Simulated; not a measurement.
The numbers below are computed, except where a source is named.
Bh12+, configuration [Rn] 5f9 (the NIST ground configuration).

Level of theory: Dirac Kohn-Sham, BLYP, spin-unpolarised, spherical densities, finite nucleus; open shells are shared between the two j in proportion to 2j + 1; Fermi nuclear charge, rms radius 5.97 fm (estimated from 0.836 A^(1/3) + 0.57 fm) (a radial shooting solver on a logarithmic mesh with Libxc functionals).

Energy parts (eV):
part                       energy
total                 -1136100.10
kinetic                1546450.84
electron-nucleus      -3055314.25
Hartree                 389988.60
exchange-correlation    -17225.29

Orbitals (lengths in bohr, moments of r in powers of bohr; r(90%) holds 90 % of the orbital's charge):
orbital     occ.  eigenvalue (eV)   <1/r>  r(90%)
1s1/2          2        -169484.3   166.1  0.0202
2s1/2          2        -33863.96   43.79  0.0706
2p1/2          2        -32924.49   44.12  0.0600
2p3/2          4        -24533.13   27.22  0.0767
3s1/2          2        -9117.311   15.53   0.172
3p1/2          2        -8665.471   15.52   0.164
3p3/2          4        -6657.933   11.02   0.195
3d3/2          4        -5949.032   10.92   0.173
3d5/2          6        -5586.695   10.19   0.181
4s1/2          2        -2692.307   6.642   0.356
4p1/2          2        -2475.233   6.553   0.355
4p3/2          4        -1913.307   5.018   0.412
4d3/2          4        -1573.647   4.850   0.410
4d5/2          6        -1478.573   4.589   0.426
4f5/2          6        -1031.974   4.369   0.411
4f7/2          8        -1004.516   4.271   0.418
5s1/2          2        -826.3249   3.066   0.696
5p1/2          2        -731.7668   2.963   0.715
5p3/2          4        -574.3936   2.376   0.828
5d3/2          4        -435.1469   2.180   0.894
5d5/2          6        -411.6518   2.077   0.928
5f5/2    3.85714        -247.8758   1.735    1.11
5f7/2    5.14286        -242.9152   1.699    1.13
6s1/2          2        -293.5187   1.427    1.37
6p1/2          2        -258.3543   1.339    1.45
6p3/2          4        -219.3385   1.115    1.66
6d3/2          0        -171.7236  0.9680    1.90
6d5/2          0        -166.5073  0.9335    1.96
7s1/2          0        -146.9369  0.7535    2.47

The highest occupied level is 6p3/2 at -219.34 eV. Summed over all electrons, <r^2> = 26.99 bohr^2, which gives a Langevin (diamagnetic) susceptibility term of -21.4 x 10^-6 cm^3/mol. The density falls to 0.001 e/bohr^3 at r = 2.40 bohr.

Time and hardware: the calculation behind this took 0.21 s of wall time on one thread (processor not recorded).
